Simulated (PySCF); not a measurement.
## 15N chemical shifts

Calculated, not measured (PySCF 2.14): shielding tensors at PBE0/pcSseg-1 (GIAO), GFN2-xTB geometry. Single conformer, equivalent nuclei averaged, no solvent model, non-relativistic Hamiltonian.

Shieldings were converted by a linear fit to measured shifts: 15N (scatter 6.3 ppm rms vs CH3NO2, solution or neat liquid). Occasional misses reach two or three times the rms, and more in compound classes unlike the fitted ones.

**Question.** Give the 15N shifts of `CC#C[Si@H](O)N1CCCC1`, `CC(=O)c1nnc(C#N)o1`.

**Answer.** 
| compound | environment | δ (ppm) |
| --- | --- | --- |
| CC#C[Si@H](O)N1CCCC1 | nitrogen bonded to 2 C, Si, in a 5-membered ring | -327.8 |
| [CH3:1][C:2](=[O:3])[c:4]1[n:5][n:6][c:7]([C:8]#[N:9])[o:10]1 | N6: pyridine-type nitrogen of an azole | -33.3 |
| [CH3:1][C:2](=[O:3])[c:4]1[n:5][n:6][c:7]([C:8]#[N:9])[o:10]1 | N5: pyridine-type nitrogen of an azole | -45.2 |
| [CH3:1][C:2](=[O:3])[c:4]1[n:5][n:6][c:7]([C:8]#[N:9])[o:10]1 | N9: nitrile nitrogen | -77.9 |

**Question.** Match the shifts -30.0, -71.3, -306.2, -336.8 ppm to `C#C[Si@H](NC(C)C)OC=C`, `Fc1oncc1C1CC1`, `CCCO[Si@@](C)(C#N)OC`, `C=CC(=C)N1CCCC1`.

**Answer.** -30.0: Fc1oncc1C1CC1 (pyridine-type nitrogen of an azole); -71.3: CCCO[Si@@](C)(C#N)OC (nitrile nitrogen); -306.2: C=CC(=C)N1CCCC1 (enamine nitrogen); -336.8: C#C[Si@H](NC(C)C)OC=C (nitrogen bonded to C, Si, H).

Cost: 6 timed runs behind this (PBE0/pcSseg-1 NMR shielding; inputs of 13 to 23 atoms) took 25 s to 2 min of wall time each (median 43 s), on one thread of Arm Neoverse V1 or Intel Xeon Platinum 8488C (where recorded). Some hosts were shared with other jobs.
